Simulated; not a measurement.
Program: an electronic-structure code.

Input:

```yaml
crystal:
  lattice:
    - [6.851285, 0.0, 0.0]
    - [0.0, 6.851285, 0.0]
    - [0.0, 0.0, 6.851285]
  atoms:
    - { symbol: C, position: [0.36183944, 0.78364288, 0.27742498] }
    - { symbol: O, position: [0.46366378, 0.6088043, 0.17575636] }
    - { symbol: H, position: [0.29408205, 0.84841725, 0.1498001] }
    - { symbol: H, position: [0.534026, 0.53648472, 0.27889216] }
    - { symbol: H, position: [0.24084909, 0.72251611, 0.37657376] }
    - { symbol: H, position: [0.43740813, 0.88349585, 0.36293893] }
    - { symbol: C, position: [0.03432906, 0.16408354, 0.13761108] }
    - { symbol: O, position: [0.08330677, 0.154797, -0.05907937] }
    - { symbol: H, position: [0.00137093, 0.01836618, 0.18829297] }
    - { symbol: H, position: [0.11038628, 0.29005003, -0.09239342] }
    - { symbol: H, position: [0.1661641, 0.21842129, 0.22125467] }
    - { symbol: H, position: [-0.07921145, 0.28593082, 0.15879453] }
    - { symbol: C, position: [0.0335857, 0.66837905, 0.95119481] }
    - { symbol: O, position: [0.18806184, 0.53927402, 0.90080515] }
    - { symbol: H, position: [-0.10684363, 0.63032865, 0.86909846] }
    - { symbol: H, position: [0.29243133, 0.54826928, 0.99625794] }
    - { symbol: H, position: [-6.949e-05, 0.66794275, 1.11011799] }
    - { symbol: H, position: [0.07522646, 0.82603891, 0.91875729] }
    - { symbol: C, position: [0.60890978, 0.44127022, 0.61119646] }
    - { symbol: O, position: [0.73587033, 0.4104521, 0.4575529] }
    - { symbol: H, position: [0.46312868, 0.38001053, 0.58200179] }
    - { symbol: H, position: [0.84703132, 0.33138826, 0.49929991] }
    - { symbol: H, position: [0.67169514, 0.36259713, 0.73097845] }
    - { symbol: H, position: [0.5907788, 0.60095055, 0.63781043] }
    - { symbol: C, position: [0.83806568, 0.92683203, 0.54729668] }
    - { symbol: O, position: [0.96766524, 1.09998731, 0.57375478] }
    - { symbol: H, position: [0.74328384, 0.94936562, 0.42189083] }
    - { symbol: H, position: [0.95259311, 1.12637325, 0.70956452] }
    - { symbol: H, position: [0.94583447, 0.82139437, 0.51693566] }
    - { symbol: H, position: [0.75663941, 0.90009202, 0.68479411] }
    - { symbol: C, position: [0.53618472, 0.19950158, 0.05331128] }
    - { symbol: O, position: [0.63934328, 0.04021842, -0.03729729] }
    - { symbol: H, position: [0.38406901, 0.18221501, 0.04305854] }
    - { symbol: H, position: [0.77241582, 0.08720447, -0.02901986] }
    - { symbol: H, position: [0.56313411, 0.22125281, 0.21748385] }
    - { symbol: H, position: [0.58491428, 0.32370209, -0.02574824] }
basis:
  ecutwfc: 500.0
kpoints:
  mp_grid: { grid: [1, 1, 1] }
hamiltonian:
  xc: r2scan
  dispersion: d3bj
scf:
  occupations: { method: fermi_dirac, width: 0.02 }
  lower_state_search: "off"
  max_iter: 89
md:
  timestep: 0.5
  n_steps: 25
  ensemble: nvt_langevin
  initial_velocities: maxwell_boltzmann
  seed: 736733
```

Launched with:

```bash
$ dft run input.yaml --threads 1 --pin off --max-ram 3072MiB --backend cpu --events-out ev --progress --plain --runs-dir out
```

Does this input run?

The input was rejected before any iteration.

```
Error: invalid value for `md.temperature`: is required — the nvt_* ensembles, npt_langevin and the maxwell_boltzmann velocity draw need a target temperature in K
```

The r2SCAN-D3(BJ) dynamics run behind this (36 atoms in its input) lasted 0.05 s of wall time on one thread of Intel Xeon Platinum 8488C (Sapphire Rapids). The host was shared with other jobs. The program was a development build.
